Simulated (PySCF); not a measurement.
C3H7O (SMILES CC(C)=[OH+]), charge +1, singlet, geometry from GFN2-xTB. Base run: B3LYP/cc-pVDZ in PySCF.

The PySCF input:
```python
from pyscf import gto, scf, dft

mol = gto.Mole()
mol.atom = '''
    C     1.26954243   -0.51583496    0.42347639
    C     0.00914533    0.05602927   -0.04131588
    C    -1.26760724   -0.54379591    0.33688306
    O     0.08605670    1.08994692   -0.77297584
    H     1.18030343   -0.95387353    1.41596058
    H     1.54213088   -1.33867750   -0.24775418
    H     2.07947599    0.21060167    0.37675653
    H    -2.08929776   -0.25830725   -0.31950050
    H    -1.52117278   -0.20226655    1.34780334
    H    -1.19873495   -1.62886268    0.40901627
    H    -0.74764167    1.47342013   -1.11273667
'''
mol.basis = 'cc-pvdz'
mol.charge = 1
mol.verbose = 3
mol.build()

mf = dft.RKS(mol)
mf.xc = 'b3lyp'
mf.kernel()
```

The job was repeated with other settings on one machine. Differences are taken from exact integrals (base: -193.489457 Eh). The cheapest run took about 4 core-seconds (a rough figure).

| setting | fitting functions | cost, times the cheapest (rough) | difference in total energy (µEh) |
|---|---|---|---|
| auxbasis = even-tempered beta=3.0 | 436 | 1 | -386 |
| auxbasis = def2-tzvp-ri | 409 | 1 | -190 |
| auxbasis = def2-svp-ri | 290 | 1 | -9163 |
| auxbasis = cc-pvdz-jkfit | 441 | 1 | -50 |
| auxbasis = cc-pvtz-ri | 534 | 1 | -280 |
| auxbasis = cc-pvqz-jkfit | 781 | 1 | -24 |
| auxbasis = autoaux | 619 | 1 | -3 |
| auxbasis = even-tempered beta=1.6 | 942 | 1 | 2 |
| base | - | 1 | reference |
| exchange = seminumerical (SGX) (with mf = sgx.sgx_fit(mf, auxbasis='def2-universal-jfit'); with mf.with_df.dfj = True) | 273 | 9 | -208 |

Errors of the fitted Coulomb and exchange terms can cancel in the total.

Times come from a shared machine, hold the start-up and are rough.
